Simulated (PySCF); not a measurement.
# Structure elucidation problem

An unknown has the formula C7H9O2P. Its calculated NMR data are:

¹H NMR (600 MHz, computed): δ 7.94 (m, 1H), 7.47 (m, 1H), 6.05 (m, 1H), 1.54 (m, 3H), 1.35 (m, 1H), 1.33 (m, 1H), 1.22 (m, 1H).

¹³C{¹H} NMR (computed): δ 158.0 (CH), 148.7 (CH), 120.4 (C), 113.2 (CH), 20.4 (CH), 19.4 (CH2), 13.9 (CH3).

Calculated, not measured (PySCF 2.14.0 with density-fitted response routines): shielding tensors at PBE0/pcSseg-1 (GIAO), PBE0-D3(BJ)/def2-SVP geometry. One computed conformer, no solvent, averaged over atoms made equivalent by symmetry, fast rotation or ring inversion, no relativistic terms.

Chemical shifts δ = σref − σ; TMS for ¹H (31.27 ppm) and ¹³C (184.41 ppm), all at this level.

Q: Choose the structure that fits.
A. C[P@](=O)(O)c1ccccc1
B. C=CC1=C(C)[P@]1(=O)C(C)=O
C. C[C@@H]1C[P@@]1(=O)c1ccoc1

A: C. 

- 7 carbon signals for 7 carbons: no two carbons are equivalent.
- Carbon types of the structure: 1 × C, 4 × CH, 1 × CH2, 1 × CH3, which accounts for all hydrogens.
- δC 158.0, 148.7: aromatic CH next to the ring oxygen.
- δC 120.4: substituted aromatic carbon.
- δC 113.2: aromatic CH.
- δC 13.9: methyl carbon; saturated and bonded to C and H only.
- δH 1.35, 1.33, 1.22: hydrogen on a three-membered-ring carbon; cyclopropane-type protons are shielded by the ring.

The others: C=CC1=C(C)[P@]1(=O)C(C)=O would give 5 signals for carbon-bound and other non-exchanging H, not 7; C[P@](=O)(O)c1ccccc1 would give 5 carbon signals, not 7.

Splittings by ³¹P in the carbon and heteronuclear signals aren't shown, as no couplings were computed. Shifts are as computed. Against solution values, carbons near 30 ppm lie about +2 ppm off and those near 130 ppm about +5 ppm. Of 1309 compounds with measured shifts, 239 miss one by over three times the rms of a fit or turn the order of signals round; such compounds aren't used in these exercises. No couplings were computed; multiplicities are counted from neighbouring protons, with m where these are inequivalent, close in shift, in a saturated or five-membered ring or joined by F or P, and br s for small geminal =CH2 splittings.

Time and hardware: 3 timed runs behind this (PBE0/pcSseg-1 NMR shielding; inputs of 19 atoms) needed 49 to 81 s of wall time each, on one thread of various Arm Neoverse processors. The hosts were shared, so the times are rough.
